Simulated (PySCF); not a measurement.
Compound: C8H9N.
Atom-mapped SMILES: `[H]/[N:1]=[CH:2]\[C:3]1=[CH:4][CH:5]=[CH:6][CH2:7][CH:8]=[CH:9]1`

Cartesian coordinates in Å at the GFN2-xTB level; atoms count from 1:
```xyz
18
C8H9N angstrom
N      3.0820   -1.2858    0.1572
C      2.4269   -0.3260   -0.3323
C      1.0296    0.0460   -0.0936
C      0.4869    1.0544   -0.8331
C     -0.8241    1.5963   -0.6581
C     -1.8984    0.8911   -0.2749
C     -1.8456   -0.5972   -0.1512
C     -0.9815   -0.8103    1.0519
C      0.3321   -0.5728    1.0122
H      2.5636   -1.8621    0.8207
H      2.9599    0.2894   -1.0546
H      1.1332    1.5723   -1.5321
H     -0.9281    2.6564   -0.8503
H     -2.8311    1.3895   -0.0536
H     -1.3688   -1.0311   -1.0346
H     -2.8354   -1.0297   -0.0208
H     -1.4510   -1.1579    1.9609
H      0.9412   -0.8160    1.8748
```

Probes without a nucleus sit at each ring's centroid and 1 Å off its mean plane on both sides; NICS is minus the shielding there, NICSzz its component along the normal. Level: GIAO PBE0/pcSseg-1 (PySCF, non-relativistic, gas phase) on the GFN2-xTB geometry, one conformer.

Ring bond lengths (Å), with Mayer bond orders in brackets: C3–C4 1.363 (1.60), C4–C5 1.429 (1.21), C5–C6 1.341 (1.76), C6–C7 1.494 (1.03), C7–C8 1.496 (1.03), C8–C9 1.335 (1.81), C9–C3 1.446 (1.12).

Q: Give the NICS values of each ring in ppm.

A: 
| ring | type | NICS(0) | NICS(1), two faces | NICS(1)zz, two faces | rms pucker (Å) | centre to ring atoms, mean (Å) |
| --- | --- | --- | --- | --- | --- | --- |
| C3–C4–C5–C6–C7–C8–C9 | 7-membered carbocycle; formal bonds 3 double, 4 single | -5.6 | -6.5 / -9.3 | -9.9 / -16.4 | 0.32 | 1.55 |

Q: What do they say, and how far can they be read as aromaticity?

A: 
- C3–C4–C5–C6–C7–C8–C9: mean NICS(1)zz -13.2 ppm, shielded. C7 has four or more neighbours; no verdict on aromaticity is drawn. A hydrogen on C7, outside the ring, lies only 1.12 Å from a NICS(1) probe, which then mostly feels that atom. The two faces differ by 6.5 ppm, so no symmetry operation interchanges them.

Q: List the ring angles and the Hirshfeld charges of the ring atoms.

A: 
- C3–C4–C5–C6–C7–C8–C9: C3 122.6° (-0.007 e), C4 125.4° (-0.033 e), C5 124.8° (-0.059 e), C6 121.3° (-0.022 e), C7 103.2° (-0.073 e), C8 121.2° (-0.027 e), C9 125.0° (-0.061 e); sum 843.5° against 900° for a flat convex ring.

Q: How shielded are the nuclei of the rings and their hydrogens (means over atoms taken as equivalent)?

A: 
```tsv
atoms	environment	σ isotropic (ppm)	principal values of the symmetric part, first atom (ppm)
C3	fully substituted alkene carbon	42.7	-54.0, 27.1, 154.9
C4	alkene CH carbon	44.6	-56.6, 32.1, 158.4
C5	alkene CH carbon	54.3	-55.4, 57.3, 161.1
C6	alkene CH carbon	58.3	-21.8, 34.3, 162.6
C7	allylic carbon	154.1	132.8, 163.5, 166.0
C8	alkene CH carbon	60.8	-23.1, 43.7, 161.9
C9	alkene CH carbon	60.0	-48.2, 63.9, 164.2
H12	vinylic hydrogen	24.59	21.8, 24.7, 27.3
H13	vinylic hydrogen	24.95	22.0, 25.3, 27.6
H14	vinylic hydrogen	26.02	21.5, 26.9, 29.7
H15 (×2)	methylene hydrogen	29.57	26.1, 26.9, 38.7
H17	vinylic hydrogen	26.05	21.2, 26.9, 30.0
H18	vinylic hydrogen	25.06	22.2, 24.8, 28.1
```

Time and hardware: the PBE0/pcSseg-1 NMR shielding run behind this (18 atoms in its input) needed 24 s on one thread of Arm Neoverse V2, with a peak memory of 1 GiB. The host was shared, so the time is rough.
